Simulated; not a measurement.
Basis sets compared for closo-1,2-C2B4 (C₂H₆B₄). The state is a singlet with charge 0. Geometry PBE0-D4/def2-SVP. The program on 4 threads of Arm Neoverse V2 on a shared host; times are rough, and most runs start from earlier orbitals.

```xyz
12

B    -1.049    0.089    0.610
B     0.509   -0.576    0.969
B    -0.344   -1.112   -0.418
B     1.050   -0.103   -0.606
C    -0.448    0.454   -0.846
C     0.313    0.933    0.393
H    -0.859    1.058   -1.652
H    -2.082    0.376    1.134
H     0.565    1.954    0.668
H     1.046   -0.973    1.961
H    -0.746   -2.101   -0.957
H     2.046   -0.001   -1.256
```

Another isomer (singlet) lies 0.37 eV lower at PBE0-D4/def2-TZVP; other spin states weren't run for this one.

Binding counts from free atoms (B doublet, C triplet, H doublet) in the same basis, without a counterpoise term.

| level | functions | energy (Eh) | HOMO (eV) | LUMO (eV) | binding per atom (eV) | wall time |
| --- | --- | --- | --- | --- | --- | --- |
| PBE-D4/def2-SVP | 114 | -178.8426 | -7.27 | -0.36 | 4.59 | 0.85 s |
| PBE0-D4/def2-SVP | 114 | -178.8871 | -8.39 | 0.61 | 4.55 | 1 s |

Question: Estimate the rows for PBE-D4/def2-TZVP (with forces), PBE0-D4/def2-TZVP.

Answer: 
| level | functions | energy (Eh) | HOMO (eV) | LUMO (eV) | binding per atom (eV) | wall time |
| --- | --- | --- | --- | --- | --- | --- |
| PBE-D4/def2-TZVP (with forces) | 222 | -179.0247 | -7.30 | -0.46 | 4.52 | 2.1 s |
| PBE0-D4/def2-TZVP | 222 | -179.0656 | -8.39 | 0.51 | 4.48 | 1.9 s |
